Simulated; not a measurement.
Reactions of C₃H₄Se (`C#CC[SeH]`).

Computed with an electronic-structure code on PBE0-D4/def2-TZVP structures; ΔE is electronic, products minus reactants. CCSD(T)/CBS is the MP2 limit (def2-TZVPP, def2-QZVPP) plus CCSD(T) − MP2 in def2-TZVPP, frozen cores. This one scheme is used for every species, atoms too. No spin–orbit coupling; open shells (•) take unrestricted orbitals. Spin–orbit coupling would lower the free atoms: a little for C; clearly for Se. Elements past krypton have def2 core potentials. For In, Se outer-core shells are correlated without core-valence functions, so the limit isn't a true one: a few kJ/mol of doubt a bond, and 10 to 20 or more in all where bonds break to atoms. Scalar relativity is left out up to krypton. One conformer a species, not always the lowest.

Question: Order these by ΔE at CCSD(T)/CBS, lowest first. (Best estimate.)
A. `C#CC[SeH]` → 3 C• + 4 H• + Se•
B. `C#CC[SeH]` + `[F][InH2]` → `[F][InH][SeH]` + `C#CC`
C. `C#CC[SeH]` + `N=C=C[SiH3]` → `N=C=C([SiH3])[SeH]` + `C#CC`
D. `C#CC[SeH]` + HCl → `C#CCCl` + H₂Se

Answer: B (-41.3 kcal/mol), C (-3.5 kcal/mol), D (+5.8 kcal/mol), A (+741.4 kcal/mol).

Largest T1 diagnostic: 0.016, for `[F][InH2]`.

Wall-clock times of runs on species here (2 to 10 atoms): PBE0-D4/def2-TZVPP single point (9 runs), 0.2 to 4.1 s each; PBE0-D4/def2-TZVP vibrational analysis (9 runs), 1.5 s to 3.4 min each. They ran on 2 to 4 threads of various AMD EPYC, Arm Neoverse and Intel Xeon processors (where recorded). Some hosts were shared with other jobs. The program was a development build.
